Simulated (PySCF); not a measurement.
## [Er(MeCN)]3+ at several levels of theory

Computed with PySCF 2.14.0 (density fitting, no spin-orbit coupling) at the geometry relaxed with PBE0:

```xyz
7
[Er(MeCN)]3+ (singlet in the valence; each metal's 4f electrons, 11 of them, lie in its core potential, out of spins and levels)
Er    0.0000    0.0000   -0.4183
N     0.0000    0.0000    1.6790
C     0.0000    0.0000    2.8689
C    -0.0001    0.0000    4.2660
H    -1.0503    0.0000    4.6484
H     0.5251   -0.9096    4.6484
H     0.5251    0.9096    4.6484
```

| level | basis | state | HOMO (eV) | gap (eV) | charge on Er1 (e) | population of f-type functions on Er1 (polarisation alone where 4f lies in the core) | dipole about the centre of mass (D) | largest force component (eV/Å) |
| --- | --- | --- | --- | --- | --- | --- | --- | --- |
| PBE0 | Er lcecp-1-SVP with ECP57, N def2-SVP, C def2-SVP, H def2-SVP | singlet | -24.39 | 5.78 | 2.32 | 0.02 | 6.47 | 0.01 |
| B3LYP | the same | singlet | -24.17 | 5.12 | 2.29 | 0.02 | 6.61 | 0.20 |
| PBE | the same | singlet | -23.22 | 3.64 | 2.23 | 0.02 | 7.38 | 1.48 |

In the lcecp rows the 4f levels are missing from HOMO and gap, and the state counts the valence alone.

Charges are Mulliken's, which hang on the basis. The relaxation used the grid (50, 194), these runs (75, 302) or, all-electron (x2c bases, spin-free X2C Hamiltonian), (99, 590).

Task: What does PBE0 with Er lcecp-1-TZVP with ECP57, N def2-TZVP, C def2-TZVP, H def2-TZVP give here?

Result: state singlet, HOMO (eV) -24.35, gap (eV) 5.79, charge on Er1 (e) 2.45, population of f-type functions on Er1 (polarisation alone where 4f lies in the core) 0.02, dipole about the centre of mass (D) 6.53, largest force component (eV/Å) 0.72. Time: 8.5 s on 2 threads of Arm Neoverse V2, with other jobs on the host, from free ions and atoms.

In the first row's basis the gap widens with exact exchange: 3.6 eV for PBE (none); 5.1 to 5.8 eV for B3LYP, PBE0 (a fixed share).

An lcecp potential fixes the number of 4f electrons, so in runs with it no electron can move into or out of that shell.
